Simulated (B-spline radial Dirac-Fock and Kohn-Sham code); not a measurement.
**Magnetic form factor of the 5d shell of Pa²²⁺**

System: Pa²²⁺, [Xe] 4f14 5d1.

Model: Dirac-Fock densities. Program: a B-spline atomic structure program. ⟨j_K⟩ is the integral of the 5d radial density with the spherical Bessel function j_K(4πsr), s = sin θ/λ.

```csv
s (Å⁻¹),⟨j0⟩,⟨j2⟩,⟨j4⟩
0,1.0000,0.0000,0.0000
0.05,0.9873,0.0051,0.0000
0.06,0.9817,0.0073,0.0000
0.07,0.9752,0.0099,0.0000
0.08,0.9677,0.0128,0.0001
0.1,0.9499,0.0198,0.0001
0.12,0.9286,0.0282,0.0003
0.14,0.9039,0.0378,0.0005
0.17,0.8610,0.0541,0.0011
0.21,0.7945,0.0789,0.0024
0.25,0.7198,0.1056,0.0046
0.3,0.6187,0.1399,0.0090
0.35,0.5141,0.1723,0.0154
0.42,0.3712,0.2104,0.0280
0.51,0.2099,0.2396,0.0498
0.61,0.0770,0.2418,0.0780
0.72,-0.0067,0.2115,0.1075
0.87,-0.0350,0.1387,0.1325
1.04,-0.0043,0.0562,0.1301
1.24,0.0393,-0.0004,0.0943
1.48,0.0532,-0.0096,0.0406
```

Radial moments of the shell: ⟨r²⟩ = 0.6939, ⟨r⁴⟩ = 0.6704, ⟨r⁶⟩ = 0.8306 in powers of bohr.

Values without a named source are computed, but for edge energies of neutral atoms, which are taken from tables.
